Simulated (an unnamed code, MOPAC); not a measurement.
Species: MoO2Cl (charge +1, singlet). SMILES: [O]=[Mo+](=[O])[Cl]
Geometry: optimised at B3LYP-D3(BJ)/def2-TZVP (unnamed code).

Unscaled harmonic wavenumbers (cm⁻¹) in rising order, each level at its own minimum reached from this structure; the order of modes can differ between levels, and a negative number is imaginary. B3LYP-D3(BJ)/def2-TZVP (unnamed code): 213, 216, 384, 485, 1047, 1089.

AM1 (MOPAC): 271, 288, 444, 575, 1232, 1327. Zero-point energy 5.9 against 4.9 kcal/mol; where all levels lie over 400 cm⁻¹, the wavenumbers are on average 1.194 times those of B3LYP-D3(BJ)/def2-TZVP.

HF/3-21G (unnamed code): 176, 196, 389, 463, 1092, 1174. Zero-point energy 5.0 against 4.9 kcal/mol; where all levels lie over 400 cm⁻¹, the wavenumbers are on average 1.025 times those of B3LYP-D3(BJ)/def2-TZVP.

HF/6-31G* with LANL2DZ past Ar (unnamed code): 206, 218, 407, 492, 1109, 1198. Zero-point energy 5.2 against 4.9 kcal/mol; where all levels lie over 400 cm⁻¹, the wavenumbers are on average 1.058 times those of B3LYP-D3(BJ)/def2-TZVP.
